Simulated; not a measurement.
Input (B2PLYP/def2-TZVPD):

Input:
```yaml
crystal:
  periodic: [false, false, false]
  atoms:
    - {symbol: Sb, position_ang: [0.00257964, -0.00328867, 0.34540711]}
    - {symbol: F, position_ang: [-1.31061602, -0.95160558, -0.65180333]}
    - {symbol: F, position_ang: [-0.18142934, 1.61584890, -0.63579149]}
    - {symbol: F, position_ang: [1.47742737, -0.64560754, -0.66971215]}
basis:
  gaussian:
    orbitals: def2-TZVPD
hamiltonian:
  xc: {name: B2PLYP}
magnetization: {spin_polarized: false}
correlation: {electrons: outside_noble_gas}
```

Output:

```
Functional definition: B2PLYP
integrals: 0.24 GiB planned
1279 factors; integrals over basis functions are off by at most 5.6e-4 eV
mean field: 0.79 GiB planned
mean field evaluation 1: about -14670.0513 eV, gradient 5.9e1 eV
mean field evaluation 2: about -14670.1973 eV, gradient 5.9e1 eV
mean field evaluation 4: about -14675.5593 eV, gradient 1.4e0 eV
mean field evaluation 8: about -14675.5946 eV, gradient 1.3e-1 eV
mean field evaluation 16: about -14675.5947 eV, gradient 4.0e-4 eV
mean field -14675.59466679 eV, -539.3181565291 hartree, gradient 6.4e-6 eV, S^2 0.000000; 0 other end points of the search recorded, 0 dependent functions left out
12 core orbitals not correlated
reference -14675.59483532 eV, -539.3181627226 hartree; 13, 13 occupied and 151, 151 virtual orbitals, 1279 factors
second order -29.04315936 eV of doubles, -0.00000000 eV of singles
Total energy: -14683.43648835 eV, -539.6063381561 hartree
```
